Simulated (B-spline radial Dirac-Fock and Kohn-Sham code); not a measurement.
The O3 (5p3/2) level from Ta to Pa

The computed values come from a B-spline atomic structure program: Dirac-Fock (average of configuration) total-energy differences with a finite nucleus, the Breit interaction including its frequency dependence, and self-energy and vacuum-polarisation corrections. Free neutral atoms, energies in eV. Electron correlation is not included. Relaxation, Breit and QED are contributions to the binding energy. "Screened" places the removed electron in the lowest shell with room, a model of an edge from the Fermi level; tabulated edges (Elam, Ravel and Sieber 2002) are for the standard state, and for monatomic gases they compare with the unscreened value. A dash: no value, or a hole state left out as unreliable.

| Z | element | binding | relaxation | Breit | QED | screened | tabulated edge |
| --- | --- | --- | --- | --- | --- | --- | --- |
| 73 | Ta | 42.55 | -3.1 | -0.06 | 0.00 | 35.40 | 32.7 |
| 74 | W | 46.77 | -3.2 | -0.06 | 0.00 | 38.61 | 36.8 |
| 75 | Re | 51.04 | -3.3 | -0.07 | 0.00 | 41.86 | 34.6 |
| 76 | Os | 55.37 | -3.4 | -0.08 | 0.00 | 45.16 | 44.5 |
| 77 | Ir | 59.76 | -3.6 | -0.08 | 0.00 | 48.49 | 48 |
| 78 | Pt | 61.31 | -3.7 | -0.09 | -0.01 | 51.55 | 51.7 |
| 79 | Au | 65.69 | -3.8 | -0.10 | -0.01 | 57.24 | 57.2 |
| 80 | Hg | 73.36 | -3.9 | -0.10 | -0.01 | 68.39 | 64.5 |
| 81 | Tl | 83.27 | -4.2 | -0.11 | -0.01 | 77.14 | 73.5 |
| 82 | Pb | 93.33 | -4.3 | -0.12 | -0.01 | 86.02 | 83.3 |
| 83 | Bi | 103.6 | -4.5 | -0.12 | -0.01 | – | 92.6 |
| 86 | Rn | 135.8 | -4.9 | -0.15 | -0.02 | 132.2 | 127 |
| 87 | Fr | 151.7 | -5.1 | -0.17 | -0.01 | 147.4 | 140 |
| 88 | Ra | 168.0 | -5.3 | -0.18 | -0.01 | 164.5 | 153 |
| 89 | Ac | 183.0 | -5.7 | -0.21 | -0.02 | 177.8 | 167 |
| 90 | Th | 198.1 | -5.9 | -0.23 | -0.03 | 191.9 | 182 |
| 91 | Pa | 203.1 | -6.7 | -0.28 | -0.04 | 197.7 | 187 |

Problem. With what power of Z do the binding energy and the Breit term grow over this range?

Solution. Between the end points the binding energy grows as Z^7.09 and the Breit term as Z^7.01.
